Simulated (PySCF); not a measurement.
These are PBE-D3(BJ)/def2-TZVP // B3LYP-D3(BJ)/def2-TZVP in PySCF values and carry that method's errors. All species are isolated molecules in the gas phase. Excitations are Tamm–Dancoff values on a coarser integration grid. The basis has no diffuse functions, so Rydberg states are missing or too high.

Reference species (SMILES): `CC1(C)C=C1` (neutral, multiplicity 1).

```
Quantity                 Result
----------------------  -------
S1 oscillator strength    0.004
S1 excitation (TDA)     5.63 eV
S1–T1 gap (TDA)         1.42 eV
T1 excitation (TDA)     4.21 eV
```

Changed species: `C#CC(C)C`.

Problem. What does the change do to the S1 oscillator strength, S1 excitation (TDA), S1–T1 gap (TDA) and T1 excitation (TDA)?

Solution. the S1 oscillator strength is nearly the same; the S1 excitation (TDA) goes up by 0.90 eV, to 6.53 eV; the S1–T1 gap (TDA) falls by 0.37 eV, to 1.05 eV; the T1 excitation (TDA) increases by 1.27 eV, to 5.48 eV.
